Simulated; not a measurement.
Values are calculated unless marked as measured or tabulated.
Ionisation ladder of fermium, from Fm I to Fm XXII. Each ion is in the ground configuration listed by NIST, and IE = E(next ion) - E(this ion). Code: a radial shooting solver on a logarithmic mesh with Libxc functionals. Model: non-relativistic Kohn-Sham, LDA (Slater exchange, Perdew-Wang correlation), spin-unpolarised, spherical densities, point nucleus; relativity is left out, which matters for an element this heavy.

species        configuration  E (hartree)  IE, Delta-SCF (eV)  -e(HOMO) (eV)  HOMO  <r> HOMO (bohr)  IE, NIST (eV)       kind  error (eV)
Fm I           [Rn] 5f12 7s2  -31276.6018               5.738          3.462    7s             4.55            6.5  semi-emp.      -0.762
Fm II          [Rn] 5f12 7s1  -31276.3909              10.531          8.107    7s             4.12           12.4  semi-emp.      -1.869
Fm III             [Rn] 5f12  -31276.0039              35.214         27.131    5f             1.02           23.2  semi-emp.     +12.014
Fm IV              [Rn] 5f11  -31274.7098              52.297         43.535    5f            0.988           39.3  semi-emp.     +12.997
Fm V               [Rn] 5f10  -31272.7879              70.619         61.265    5f            0.960             55     theory     +15.619
Fm VI               [Rn] 5f9  -31270.1927              90.039         78.895    6p             1.54             74     theory     +16.039
Fm VII              [Rn] 5f8  -31266.8838              110.46         94.718    6p             1.50             93     theory       +17.5
Fm VIII             [Rn] 5f7  -31262.8247              131.79         111.21    6p             1.46            120     theory       +11.8
Fm IX               [Rn] 5f6  -31257.9816              153.98         128.31    6p             1.42            136     theory       +18.0
Fm X                [Rn] 5f5  -31252.3231              176.97         146.01    6p             1.39            162     theory       +15.0
Fm XI               [Rn] 5f4  -31245.8197              105.52         164.26    6p             1.36            185     theory       -79.5
Fm XII          [Hg] 5f7 6p2  -31241.9418              203.77         173.75    6p             1.37            209     theory        -5.2
Fm XIII         [Hg] 5f6 6p2  -31234.4534              228.14         192.59    6p             1.34            237     theory        -8.9
Fm XIV          [Hg] 5f5 6p2  -31226.0696              220.46         211.93    6p             1.32            257     theory       -36.5
Fm XV           [Hg] 5f5 6p1  -31217.9677              237.66         229.03    6p             1.30            276     theory       -38.3
Fm XVI              [Hg] 5f5  -31209.2339              293.60         270.42    6s             1.23            300     theory        -6.4
Fm XVII             [Hg] 5f4  -31198.4443              320.30         291.61    6s             1.21            326     theory        -5.7
Fm XVIII            [Hg] 5f3  -31186.6736              347.63         313.23    6s             1.19            351     theory        -3.4
Fm XIX              [Hg] 5f2  -31173.8985              375.57         335.28    6s             1.17            377     theory        -1.4
Fm XX               [Hg] 5f1  -31160.0965              404.12         357.76    6s             1.15            402     theory        +2.1
Fm XXI                  [Hg]  -31145.2454              390.49         380.64    6s             1.14            430     theory       -39.5
Fm XXII   [Xe] 4f14 5d10 6s1  -31130.8951              410.06         400.33    6s             1.13            453     theory       -42.9

Reference values: NIST Atomic Spectra Database (exp. = measured, semi-emp. = semi-empirical, theory = theoretical value adopted there). The ionisation energy per charge of the ion left behind rises most, in proportion, at Fm III ([Rn] 5f12), from 5.265 to 11.738 eV. Against the entries that are not theoretical the mean signed error is +14.5 % and the largest +51.8 %. Relativity is left out here, which matters for elements this heavy. Spin polarisation and multiplet splitting are left out, so open shells lie too high by an amount that depends on their filling. Where the value falls from one ion to the next, the NIST configurations are not the lowest of this model.

Beside tabulated values, note that spin-unpolarised runs miss the spin-polarisation part of the exchange energy of open shells.

Timing: 23 timed runs behind this took 0.11 to 0.16 s of wall time each (median 0.14 s), on one thread (processor not recorded).
